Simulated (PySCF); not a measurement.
**Removal energies of Hs⁷²⁺ from EOM-IP-GCCSD**

Reference: closed-shell Hs⁷²⁺, [Kr]; one electron is removed. Calculated with PySCF 2.14, two-component X2C-1e with screened spin-orbit coupling, an even-tempered Gaussian basis (17 s from 6.5 bohr⁻², ratio 2.6; 16 p from 8.5 bohr⁻², ratio 2.6; 11 d from 8.5 bohr⁻², ratio 2.6; 5 f from 8.7 bohr⁻², ratio 2.8); frozen [Ar] 3d10; the 110 highest virtual spinors dropped; of the others 74 kept and the rest restored at second order. No Breit or QED terms. Binding energies in eV.

```json
{"level": "4p1/2", "Koopmans": "6451.9"}
{"level": "4p3/2", "Koopmans": "5695.9"}
```

(1) How does correlation move these levels?

For comparison, the ionisation energy of Hs⁷²⁺ is 5700 ± 70 eV (theoretical estimate listed by NIST; NIST Atomic Spectra Database, ionization energies).

Results:

(1) 4p1/2: second order 6451.0, EOM-CCSD 6450.6; 4p3/2: second order 5697.3, EOM-CCSD 5697.4.

Run time: the PySCF run behind this took 2.8 s on one thread of Arm Neoverse V1. The host was shared with other jobs. Work shared with other runs, such as the integrals, isn't counted.
